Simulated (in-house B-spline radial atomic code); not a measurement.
Ionisation energies along the 40-electron series, configuration [Kr] 4d4, as differences of self-consistent energies. Dirac energy differences include first-order Breit, QED and recoil terms. NIST's values go from ground level to ground level; the uncertainty of those that are theory runs from under 0.1 % in few-electron ions to several per cent in heavy many-electron ones. Computed with an all-electron radial atomic-structure program (B-spline basis): Dirac-Hartree-Fock, average of the configuration, finite nuclei.

| ion | configuration after | ionisation energy (eV) | IE/(q+1)² (eV) | Breit and QED recoil part (eV) | tabulated value (eV) | tabulated kind | computed minus tabulated (eV) |
| --- | --- | --- | --- | --- | --- | --- | --- |
| Bk57+ | [Kr] 4d3 | 3583.6 | 1.0653 | -2.6956 | 3630 | tabulated theory | -46 |
| Cf58+ | [Kr] 4d3 | 3698.1 | 1.0624 | -2.828 | 3747 | tabulated theory | -49 |
| Es59+ | [Kr] 4d3 | 3814.5 | 1.0596 | -2.9647 | 3866 | tabulated theory | -52 |
| Fm60+ | [Kr] 4d3 | 3932.6 | 1.0569 | -3.1056 | 3986 | tabulated theory | -53 |
| Md61+ | [Kr] 4d3 | 4052.6 | 1.0543 | -3.251 | 4109 | tabulated theory | -56 |
| No62+ | [Kr] 4d3 | 4174.4 | 1.0517 | -3.4007 | 4234 | tabulated theory | -60 |
| Lr63+ | [Kr] 4d3 | 4298.0 | 1.0493 | -3.555 | 4360 | tabulated theory | -62 |
| Rf64+ | [Kr] 4d3 | 4423.5 | 1.047 | -3.7138 | 4489 | tabulated theory | -66 |

Where a p, d or f electron is removed, the computed value is a mean over both j, so it misses the tabulated one by a part of the spin-orbit splitting; averaging over terms and missing correlation add to the gap, relatively most at low charge.

Time and hardware: 16 timed runs behind this took 0.31 to 1.3 s of wall time each (median 0.7 s), on one thread (processor not recorded).
